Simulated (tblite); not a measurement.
C4H8F2S.
Structure used (GFN2-xTB), in Å, numbered top down from 1:
```xyz
15
C4H8F2S angstrom
C     -1.8402   -0.4142    0.1898
C     -0.5013    0.3028    0.1541
S     -0.4959    1.5671   -1.1952
C      0.6456   -0.6678   -0.1047
C      2.0020    0.0070    0.0217
F      2.2166    0.4112    1.2995
F      2.9947   -0.8691   -0.2654
H     -2.0292   -0.9055   -0.7621
H     -2.6484    0.2878    0.3828
H     -1.8413   -1.1648    0.9776
H     -0.3242    0.8414    1.0888
H     -1.4814    2.3012   -0.6877
H      0.6069   -1.4836    0.6214
H      0.5688   -1.0882   -1.1093
H      2.1230    0.8826   -0.6332
```

Computed values, GFN2-xTB/tblite, gas phase, harmonic and unscaled. The method is semi-empirical: single wavenumbers can be off by several per cent or more. Modes of hydrogen on sulfur can be 10 to 20 % off. One conformer, not necessarily the lowest.

Harmonic wavenumbers (cm⁻¹): 51.3, 87.4, 135.9, 147.5, 217.3, 269.9, 312.2, 367.9, 417.0, 483.2, 525.0, 651.4, 822.7, 882.2, 951.2, 984.1, 1023.9, 1056.1, 1099.7, 1110.7, 1143.1, 1168.0, 1235.9, 1249.4, 1274.3, 1296.0, 1345.2, 1412.3, 1447.0, 1484.3, 1490.1, 2452.7, 2903.5, 2947.9, 2984.0, 2997.0, 3027.8, 3037.7, 3042.8.

A = 3308, B = 1177, C = 1057 MHz; mass 126.031 u (most abundant isotopes); point group C1, symmetry number 1.

**Question.** Zero-point energy?

**Answer.** Half the sum of the wavenumbers: 24768 cm⁻¹ = 70.81 kcal/mol.

**Question.** Entropy at 400 K, 1 bar (ideal gas, RRHO, classical rotation)?

**Answer.** Translation 41.89, rotation 29.62, vibration 31.94: S = 103.5 cal/(mol K).

**Question.** And Cp and H(400 K) − H(0)?

**Answer.** Cp = 39.60 cal/(mol K), of which vibrations give 31.66 (their classical limit is 39 R = 77.5); H(400 K) − H(0) = 9.77 kcal/mol without the zero-point energy, 6.59 from vibrations.

**Question.** How do the functions run with temperature in this model?

**Answer.** 
```csv
T (K),S (cal/(mol K)),Cp (cal/(mol K)),H − H(0) (kcal/mol),G − H(0) (kcal/mol),ln q(vib)
150,75.1,21.2,2.18,-9.09,2.44
250,87.6,28.5,4.66,-17.25,4.62
298.15,93.0,32.1,6.11,-21.60,5.65
600,121.9,51.4,18.95,-54.19,11.84
900,145.1,62.7,36.21,-94.36,17.52
```

q(vib) and H(0) count from the zero-point level.

**Question.** Blend soft modes into free rotors: weight 1/[1 + (100 cm⁻¹/ν̃)⁴] for the oscillator and the rest for a rotor with moment μB/(μ + B), μ = h/(8π²ν), B = 10⁻⁴⁴ kg m². What vibrational entropy results?

**Answer.** 29.64 cal/(mol K) in place of 31.94, which changes −T·S at 400 K by +0.92 kcal/mol.

**Question.** What must be added to the electronic energy to get the Gibbs energy at 400 K and 1 bar?

**Answer.** ZPE + [H(400 K) − H(0)] − T·S = 70.81 + 9.77 − 41.38 = 39.20 kcal/mol.

Hindered rotation and anharmonicity are outside this model. Other conformers, if any are populated, would add a mixing term that is left out. The structure is chiral; the term R ln 2 for an equal mix with its mirror image is left out.

Hardware: x86-64 server, one thread, no GPU (shared host). This covers the Hessian and the dipole derivatives.
